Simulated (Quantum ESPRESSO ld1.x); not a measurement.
All-electron atom: Cm3+ in [Rn] 5f7.

All-electron calculation, scalar-relativistic Kohn-Sham, LDA (Slater exchange, Perdew-Zunger correlation), spin-polarised, spherical densities, point nucleus; open shells are filled with parallel spins first. Program: ld1.x of Quantum ESPRESSO 7.5.

Energy parts (hartree):
part                      energy
total                 -31209.175
kinetic                37482.792
electron-nucleus      -79646.816
Hartree                11449.375
exchange-correlation    -494.526

Orbitals (lengths in bohr, moments of r in powers of bohr; r(90%) holds 90 % of the orbital's charge):
| orbital | occ. | eigenvalue (hartree) | r(90%) |
|---|---|---|---|
| 1s down | 1 | -4737.54 | 0.0238 |
| 1s up | 1 | -4737.54 | 0.0238 |
| 2s up | 1 | -901.355 | 0.0840 |
| 2s down | 1 | -901.353 | 0.0840 |
| 2p up | 3 | -736.598 | 0.0830 |
| 2p down | 3 | -736.597 | 0.0830 |
| 3s up | 1 | -231.430 | 0.204 |
| 3s down | 1 | -231.401 | 0.204 |
| 3p up | 3 | -186.209 | 0.215 |
| 3p down | 3 | -186.178 | 0.215 |
| 3d up | 5 | -149.716 | 0.203 |
| 3d down | 5 | -149.691 | 0.203 |
| 4s up | 1 | -61.1534 | 0.427 |
| 4s down | 1 | -61.1313 | 0.427 |
| 4p up | 3 | -46.4193 | 0.467 |
| 4p down | 3 | -46.3989 | 0.467 |
| 4d up | 5 | -32.5557 | 0.495 |
| 4d down | 5 | -32.5332 | 0.495 |
| 4f up | 7 | -18.1774 | 0.505 |
| 4f down | 7 | -18.1461 | 0.505 |
| 5s up | 1 | -14.6744 | 0.864 |
| 5s down | 1 | -14.5782 | 0.862 |
| 5p up | 3 | -10.0177 | 0.985 |
| 5p down | 3 | -9.89759 | 0.982 |
| 5d up | 5 | -5.38372 | 1.17 |
| 5d down | 5 | -5.24369 | 1.17 |
| 6s up | 1 | -3.00554 | 1.89 |
| 6s down | 1 | -2.87696 | 1.91 |
| 6p up | 3 | -1.87198 | 2.35 |
| 6p down | 3 | -1.77667 | 2.40 |
| 5f up | 7 | -1.18843 | 1.88 |
| 5f down | 0 | -1.05238 | 1.97 |

The highest occupied level is 5f up at -32.339 eV. For comparison, the ionisation energy in NIST's Atomic Spectra Database is 37.7 eV (semi-empirical). In exact Kohn-Sham theory the highest level is minus the ionisation energy, but local and semilocal functionals leave it too shallow, through self-interaction and a potential that decays too fast; potentials with the right tail come closer. Summed over all electrons, <r^2> = 50.15 bohr^2, which gives a Langevin (diamagnetic) susceptibility term of -39.7 x 10^-6 cm^3/mol.

Beside tabulated values, note that scalar-relativistic runs lack spin-orbit coupling.

The calculation behind this needed 0.96 s of wall time on one thread (processor not recorded).
